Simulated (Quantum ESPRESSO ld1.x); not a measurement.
The francium ion Fr78+, configuration [He] 2s2 2p5 (the NIST ground configuration). All-electron calculation, non-relativistic Kohn-Sham, LDA (Slater exchange, VWN5 correlation), spin-unpolarised, spherical densities, point nucleus; relativity is left out, which matters for an element this heavy. Program: ld1.x of Quantum ESPRESSO 7.5. Some entries of the table are withheld. Estimate them.

orbital,occ.,eigenvalue (Ry),<r^2> (bohr^2),r(max) (bohr)
1s,2,-7147.7218,0.0004033,0.012
2s,2,(1),(2),(3)
2p,5,-1630.3127,(4),0.048

Answer. 
(1) 2s eigenvalue (Ry): -1658.1168
(2) 2s <r^2> (bohr^2): 0.005973
(3) 2s r(max) (bohr): 0.062
(4) 2p <r^2> (bohr^2): 0.004364

Timing: the calculation behind this needed 1.1 s of wall time on one thread (processor not recorded).
